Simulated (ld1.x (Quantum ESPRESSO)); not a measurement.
## Configuration tests for calcium (Ca) (RRKJ)

ld1.x (Quantum ESPRESSO) 7.5 input, shortened:

```
&input
   title='Ca', zed=20., rel=2, dft='PBE', iswitch=3,
   config='[Ar] 3d0 4s1 4p1', rel_dist='average'
 /
 &inputp
   pseudotype=2, tm=.false., lloc=-2, rcloc=1.95,
   nlcc=.true., new_core_ps=.true., rcore=1.35
 /
3
3S  1  0   2.00   0.00  1.85  1.85  0.0
3P  2  1   6.00   0.00  1.80  1.80  0.0
3D  3  2   0.00   0.00  2.75  2.75  0.0
 &test
   configts(1)='3s2 3p6 3d0 4s1 4p1'
 /
```

Open shells are filled in proportion to 2j + 1 (rel_dist='average').

Occupied shells without a wave of their own: 4p, 4s. They enter only through the test configuration that unscreens the potential, and ld1.x also counts them in the model core charge.

Energies are relative to the spin-unpolarised reference configuration 3s2 3p6 3d0 4s1 4p1; without spin polarisation the order of configurations can differ from experiment. The frozen-core shift is the all-electron ΔE with the core orbitals held at their reference shape minus the fully relaxed ΔE.

ld1.x takes every shell without a wave as core, so the model core holds the 4p, 4s electrons as well and exchange and correlation see them twice. This cancels in the reference configuration, but the file is broken for other ones, and its errors say nothing about a proper core correction.

```json
{"valence configuration": "3s2 3p6 3d0 4s2 4p0", "charge": "0", "ΔE all-electron (eV)": "-2.422", "error AE − PS (meV)": "+104", "frozen-core shift (meV)": "0.0"}
{"valence configuration": "3s2 3p6 3d0 4s1 4p0", "charge": "+1", "ΔE all-electron (eV)": "3.888", "error AE − PS (meV)": "-124", "frozen-core shift (meV)": "0.0"}
{"valence configuration": "3s2 3p6 3d0 4s0 4p0", "charge": "+2", "ΔE all-electron (eV)": "15.708", "error AE − PS (meV)": "-768", "frozen-core shift (meV)": "0.0"}
{"valence configuration": "3s1 3p6 3d0 4s2 4p0", "charge": "+1", "ΔE all-electron (eV)": "51.807", "error AE − PS (meV)": "+148", "frozen-core shift (meV)": "+3.1"}
{"valence configuration": "3s2 3p6 3d0.5 4s1.5 4p0", "charge": "0", "ΔE all-electron (eV)": "-1.369", "error AE − PS (meV)": "+68", "frozen-core shift (meV)": "+0.1"}
{"valence configuration": "3s2 3p6 3d0 4s1.5 4p0", "charge": "+0.5", "ΔE all-electron (eV)": "0.082", "error AE − PS (meV)": "+33", "frozen-core shift (meV)": "0.0"}
{"valence configuration": "3s2 3p6 3d0 4s0 4p1", "charge": "+1", "ΔE all-electron (eV)": "6.936", "error AE − PS (meV)": "-252", "frozen-core shift (meV)": "0.0"}
```

Time and hardware: the run behind this needed 2.1 s of wall time on one thread (processor not recorded).
